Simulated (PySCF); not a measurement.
# Magnetic susceptibility: CH9B6N

Geometry (Å), atoms numbered from 1 in this order:
```xyz
17

B    -0.9797   -1.1385    0.1586
B    -1.1403    0.2956    1.1720
B     0.9230    0.6802   -0.7605
B     0.0726    1.5520    0.5983
B     0.4977   -0.1531    0.7277
B     0.1702   -0.9026   -0.9428
H    -1.3984   -2.1522    0.5804
H    -1.6441    0.3281    2.2319
H     1.9769    0.9882   -1.1730
H     0.5549    2.3831    1.2748
H     1.2900   -0.5887    1.4756
C     0.9619   -1.9672   -1.6817
N     1.5211   -2.7850   -2.2689
H    -1.9250   -0.2003    0.2502
H    -1.2016    1.6027    0.6873
H     0.1956    1.8684   -0.6342
H     0.1250    0.1895   -1.6957
```

Method: PySCF 2.14.0, GIAO OPBE/def2-SVP magnetisability, rotational g tensor and spin-rotation constants, non-relativistic, gas phase. Geometry: GFN2-xTB.

Question: How diamagnetic is it, and how anisotropic?

Answer: Isotropic -1345 × 10⁻³⁰ J/T², or -81.0 × 10⁻⁶ cm³/mol; principal values -1700, -1228, -1106 × 10⁻³⁰ J/T², anisotropy 543 × 10⁻³⁰ J/T² (root of half the summed squared differences of the principal values). The susceptibility is in cgs units.

Question: Split it along the inertial axes a, b, c into diamagnetic and paramagnetic parts about the centre of mass, with the quadrupole moment.

Answer: 
```tsv
axis	χ (10⁻⁶ cm³/mol)	diamagnetic (10⁻⁶ cm³/mol)	paramagnetic (10⁻⁶ cm³/mol)	summed x² of all electrons (Å²)	quadrupole Θ (D Å)
a	-74.2	-358.2	284.1	189.4	-12.26
b	-66.8	-903.2	836.4	60.9	+5.84
c	-102.0	-1062.0	960.0	23.5	+6.42
```
Anisotropies 2χaa − χbb − χcc = +20.5 and 2χbb − χaa − χcc = +42.7 × 10⁻⁶ cm³/mol. Θ is traceless in Buckingham's convention.

Question: And the rotational g tensor?

Answer: 
```
axis  rotational constant (GHz)        g  nuclear part  electronic part
   a                     4.9027  -0.0316        0.6226          -0.6543
   b                     1.4324  -0.0214        0.5415          -0.5629
   c                     1.2081  +0.0018        0.5466          -0.5448
```
Asymmetric top; isotopes 11B, 12C, 1H, 14N; no vibrational averaging.

The PySCF run behind this (17 atoms in its input) took 30 s of wall time on one thread of Arm Neoverse V2, with a peak memory of 0.48 GiB. The host was shared, so the time is rough.
